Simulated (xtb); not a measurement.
Input for xtb:
```
$ xtb mol.xyz --gfn 1 --chrg 1 --uhf 1 --etemp 3000 --json

# file mol.xyz
10

C      1.71665213     0.23385619    -0.65421520
C      0.68274168    -0.14002771     0.14349386
C     -0.68274168     0.14002771    -0.14349386
C     -1.71665213    -0.23385619     0.65421520
H      1.60973557     0.96661348    -1.44374069
H      2.70290166    -0.19391727    -0.52929052
H      0.88858126    -0.68913391     1.05875241
H     -0.88858126     0.68913391    -1.05875241
H     -2.70290166     0.19391727     0.52929052
H     -1.60973557    -0.96661348     1.44374069
```

**Question.** Give the Mulliken partial charges (not CM5) in atom order at the level GFN1-xTB in xtb 6.7.1.

**Answer.** C1 0.10, C2 0.06, C3 0.06, C4 0.10, H5 0.11, H6 0.12, H7 0.11, H8 0.11, H9 0.12, H10 0.11

**Question.** What is the computed total energy (a free energy at this electronic temperature) (GFN1-xTB)?

**Answer.** -11.0835 Eh
